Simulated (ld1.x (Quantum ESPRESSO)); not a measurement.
## Ce (Z = 58) RRKJ: all-electron and pseudo phase curves

ld1.x (Quantum ESPRESSO) 7.5 input, shortened:

```
&input
   title='Ce', zed=58., rel=1, dft='PBE', iswitch=3,
   config='[Xe] 4f1 5d1 6s0 6p0'
 /
 &inputp
   pseudotype=2, tm=.false., lloc=0,
   nlcc=.false.
 /
4
5P  2  1   6.00   0.00  2.75  2.75  0.0
5D  3  2   1.00   0.00  2.85  2.85  0.0
4F  4  3   1.00   0.00  0.95  0.95  0.0
6S  1  0   0.00   0.00  3.25  3.25  0.0
 &test
   configts(1)='4f1 5p6 5d1 6s0 6p0'
 /
```

The phase is arctan(r·u′/u) with u = r·R(r), unwrapped; energies in Ry, scanned from -5 to 5 Ry. A pole is an energy at which the radial function vanishes at the test radius. The pseudo phase is shifted by a multiple of π to meet the all-electron one at the reference energy, and phase errors are pseudo minus all-electron; the curves can meet again beyond the range given. Levels narrower than the energy grid can be missing from the lists of poles.

For each channel, where are the poles, and over which energies does the pseudopotential scatter like the atom?

```tsv
channel	radius (bohr)	reference energy (Ry)	poles, all-electron	poles, pseudo	unbroken range about the reference energy with phases within 0.05 rad	phase error 1 Ry above the reference energy (rad)
s	3.56	-1.01	-3.90, 0.39	0.18, 2.67	-3.8 to 0.4	-0.027
p	3.56	-2.64	-2.58, 1.29	-2.58, 2.60	below -1.4	+0.032
d	3.56	-1.09	-0.76, 2.95	-0.74, 4.42	below -0.1	+0.045
f	3.56	-1.34	-1.32, 1.32	-1.32, 3.16	-1.3 to -0.9	+0.194
```

Phases in the f channel:

```tsv
E (Ry)	all-electron	pseudo
-5.00	1.439	1.440
-4.74	1.435	1.436
-4.48	1.431	1.432
-4.22	1.426	1.427
-3.96	1.421	1.423
-3.70	1.415	1.417
-3.44	1.409	1.411
-3.18	1.401	1.404
-2.92	1.392	1.395
-2.66	1.382	1.386
-2.40	1.370	1.375
-2.14	1.354	1.361
-1.88	1.333	1.343
-1.62	1.298	1.313
-1.36	0.657	0.719
-1.10	-1.844	-1.815
-0.84	-1.915	-1.865
-0.58	-2.011	-1.917
-0.32	-2.193	-1.988
-0.06	-2.659	-2.101
0.20	-3.680	-2.304
0.46	-4.285	-2.721
0.72	-4.510	-3.441
0.98	-4.622	-4.013
1.24	-4.693	-4.293
1.50	-4.748	-4.438
1.76	-4.799	-4.524
2.02	-4.854	-4.581
2.28	-4.925	-4.623
2.54	-5.043	-4.655
2.80	-5.311	-4.681
3.06	-6.183	-4.704
3.32	-7.203	-4.724
3.58	-7.521	-4.744
3.84	-7.648	-4.763
4.10	-7.716	-4.783
4.36	-7.761	-4.804
4.62	-7.793	-4.830
4.88	-7.819	-4.861
```

Cost: the calculation behind this took 2.9 s on one thread (processor not recorded).
